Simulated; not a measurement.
Calculated with an electronic-structure code (gas phase, PBE0-D4/def2-TZVP geometries, no zero-point term in ΔE). CCSD(T)/CBS is the MP2 limit (def2-TZVPP, def2-QZVPP) plus CCSD(T) − MP2 in def2-TZVPP, frozen cores. DFT in def2-TZVPP. Each species was taken in one conformer, which may not be the lowest.

`CO[Si]([SiH3])(Cl)Cl` + `F[SiH](F)F` → `F[Si](F)(F)[SiH3]` + `CO[SiH](Cl)Cl`  (formal exchange of groups at the Si–Si bond)

| species | PBE0 energy (Eh) |
| --- | --- |
| `CO[Si]([SiH3])(Cl)Cl` | -1615.88812 |
| `F[SiH](F)F` | -589.56728 |
| `F[Si](F)(F)[SiH3]` | -880.14571 |
| `CO[SiH](Cl)Cl` | -1325.30762 |

(1) Work out ΔE.

Largest T1 diagnostic among the species: 0.013.

## Answers

(1) ΔE = (-880.14571) + (-1325.30762) − (-1615.88812) − (-589.56728) = 0.00207 Eh = +5.4 kJ/mol. CCSD(T)/CBS gives +10.2 kJ/mol.

Leaving LDA and LC-ωPBE aside and taking each functional with its dispersion term where it has one, the values, not all of them listed here, spread over 3.5 kJ/mol, from ωB97X-V to BHLYP-D4. In def2-TZVPP, CCSD(T) changes the Hartree–Fock value by +4.8 kJ/mol (the triples alone add +1.2 kJ/mol) and MP2 changes it by +8.0 kJ/mol. The D4 term adds +4.9 kJ/mol with B3LYP and +3.0 kJ/mol with PBE0; it sums over pairs of atoms, weighted by their polarisabilities, and B3LYP, whose exchange is more repulsive, gets the larger term.

B3LYP here is the variant with VWN-RPA as its local correlation; programs differ in this.

Wall times of runs on species here (5 to 12 atoms): PBE0-D4/def2-TZVPP single point (4 runs), 1.4 to 19 s each; PBE0-D4/def2-TZVP vibrational analysis (3 runs), 37 s to 2.3 min each. They ran on 2 to 4 threads of Arm Neoverse V1 (where recorded). Some hosts were shared with other jobs. The program was a development build.
